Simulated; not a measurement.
Reactions of CH7InOSi, SMILES `[OH][InH][CH2][SiH3]`.

Program: an electronic-structure code. Geometries: PBE0-D4/def2-TZVP. ΔE: electronic, gas phase. CCSD(T)/CBS adds triple-zeta CCSD(T) − MP2 to the extrapolated MP2 energy (def2 sets, frozen cores). This one scheme is used for every species. DFT in def2-TZVPP. Elements past krypton have def2 core potentials. For In, Se outer-core shells are correlated without core-valence functions, which leaves a few kJ/mol of doubt a bond. Scalar relativity is left out up to krypton. One conformer a species, not always the lowest.

| reaction | ωB97M-V (kcal/mol) | PBE-D4 (kcal/mol) |
| --- | --- | --- |
| `[OH][InH][CH2][SiH3]` + `C=[Se]` → `[OH][InH2]` + `[SiH3]CC=[Se]` | 0.7 | -1.1 |
| `[OH][InH][CH2][SiH3]` + `FC[O][ZnH]` → `[OH][InH][ZnH]` + `FCOC[SiH3]` | 20.3 | 18.2 |
| `[OH][InH][CH2][SiH3]` + `CCBO` → `C[CH2][InH][OH]` + `OBC[SiH3]` | 0.5 | -0.2 |
| `[OH][InH][CH2][SiH3]` + H–F → `[OH][InH][F]` + `C[SiH3]` | -17.7 | -17.3 |
| `[OH][InH][CH2][SiH3]` + NH₃ → `NC[SiH3]` + `[OH][InH2]` | 20.4 | 20.2 |
| `[OH][InH][CH2][SiH3]` + `SB(Cl)Cl` → `[OH][InH][B](Cl)Cl` + `[SiH3]CS` | 30.2 | 29.2 |
| `[OH][InH][CH2][SiH3]` + `O[SiH2]CCl` → `[OH][InH][Cl]` + `O[SiH2]CC[SiH3]` | -34.4 | -33.5 |

(1) Give the CCSD(T)/CBS values in the same order. (Best estimate.)

Largest T1 diagnostic: 0.017, for `[OH][InH][F]`.

Answers

(1) The program gave: 3.4, 23.5, 0.9, -15.3, 23.6, 30.7, -33.0 kcal/mol.

Wall-clock times of runs on species here: PBE0-D4/def2-TZVP vibrational analysis (17 runs), 1.2 s to 4 min each. They ran on 2 to 4 threads of various AMD EPYC, Arm Neoverse and Intel Xeon processors (where recorded), plus one NVIDIA H100 GPU for one of the runs. Some shared hosts and GPUs; development build.
